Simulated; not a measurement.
Results of a calculation; reference values are marked as such.
Q: All-electron atom: Fr+ in [Rn] (the NIST ground configuration). Level of theory: scalar-relativistic Kohn-Sham, r2SCAN, spin-polarised, spherical densities, finite nucleus; meta-GGA in the generalised Kohn-Sham scheme; Fermi nuclear charge, rms radius 5.6951 fm; hard spherical wall at 20 bohr (a radial shooting solver on a logarithmic mesh with Libxc functionals). Some entries of the table are withheld. Estimate them.

| orbital | occ. | eigenvalue (eV) | <r^2> (bohr^2) | <r> (bohr) |
|---|---|---|---|---|
| 1s | 2 | -101433.5 | 0.0003057 | 0.01480 |
| 2s | 2 | -18594.61 | 0.004599 | 0.06221 |
| 2p | 6 | -15722.12 | 0.004006 | 0.05719 |
| 3s | 2 | -4604.239 | 0.02944 | 0.1604 |
| 3p | 6 | -3791.462 | 0.03100 | 0.1634 |
| 3d | 10 | -3022.160 | (1) | 0.1484 |
| 4s | 2 | -1125.938 | 0.1382 | 0.3501 |
| 4p | 6 | (2) | 0.1594 | 0.3747 |
| 4d | 10 | -567.5876 | 0.1763 | 0.3912 |
| 4f | 14 | -251.9809 | 0.1865 | (3) |
| 5s | 2 | -230.7000 | 0.6322 | 0.7520 |
| 5p | 6 | -151.9516 | 0.8086 | 0.8484 |
| 5d | 10 | -64.1520 | 1.223 | 1.034 |
| 6s | 2 | (4) | 3.533 | 1.774 |
| 6p | 6 | -17.8159 | 5.612 | (5) |

A: 
(1) 3d <r^2> (bohr^2): 0.02577
(2) 4p eigenvalue (eV): -858.8572
(3) 4f <r> (bohr): 0.3973
(4) 6s eigenvalue (eV): -34.4698
(5) 6p <r> (bohr): 2.229

Timing: the run behind this took 0.2 s on one thread (processor not recorded).
